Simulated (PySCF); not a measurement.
Spectra and structures to be paired. Method: PySCF 2.14.0, density-fitted response routines, TDDFT PBE0/def2-SVPD, vertical, gas phase, core orbitals frozen in the response. Geometries: GFN2-xTB; one conformer of each isolated species. Triplets are in the Tamm–Dancoff approximation.

A. `C=C/C(C#N)=C\C#N`
B. `O=C=C(Cl)CF`
C. `O=C(Cl)/C=C/F`

Lowest singlet levels (six at most, fewer where fewer were computed) with oscillator strengths:

1. 276 nm (f 0.000); 219 nm (f 0.000); 209 nm (f 0.377); 203 nm (f 0.018); 165 nm (f 0.000); 161 nm (f 0.002); T1 3.60 eV
2. 264 nm (f 0.489); 227 nm (f 0.000); 220 nm (f 0.110); 211 nm (f 0.000); 193 nm (f 0.000); 188 nm (f 0.000); T1 2.50 eV
3. 424 nm (f 0.000); 220 nm (f 0.004); 195 nm (f 0.001); 192 nm (f 0.001); 186 nm (f 0.049); 182 nm (f 0.005); T1 2.47 eV

Question: Match each spectrum to its molecule.

Answer: 1 = C, 2 = A, 3 = B.
- A: S1 at 4.71 eV, HOMO→LUMO (95%); Löwdin shares by element: HOMO carbon 68% or more (atoms not listed hold the other 32%); LUMO carbon 55% or more, nitrogen 11% or more (atoms not listed hold the other 34%); HOMO -8.10 and LUMO -3.23 eV; point group Cs, 4 of its 6 listed states under f = 0.0005.
- B: S1 at 2.93 eV, HOMO→LUMO (99%); Löwdin shares by element: HOMO carbon 49% or more, chlorine 27%, oxygen 17%; LUMO carbon 46% or more, oxygen 28%, chlorine 20%; HOMO -7.36 and LUMO -2.49 eV.
- C: S1 at 4.49 eV, HOMO→LUMO (96%); Löwdin shares by element: HOMO (one of a set within 0.03 eV) oxygen 57%, chlorine 29%, carbon 12% or more; LUMO carbon 63%, oxygen 18% (atoms not listed hold the other 20%); HOMO -8.84 and LUMO -2.48 eV; point group Cs, 3 of its 6 listed states under f = 0.0005.

Cost: 3 timed runs behind this (TDDFT PBE0/def2-SVPD; inputs of 8 to 12 atoms) took 9.4 to 33 s of wall time each, on one thread of Arm Neoverse V1 or Intel Xeon 6975P-C (where recorded). Some hosts were shared with other jobs, which can slow a run.
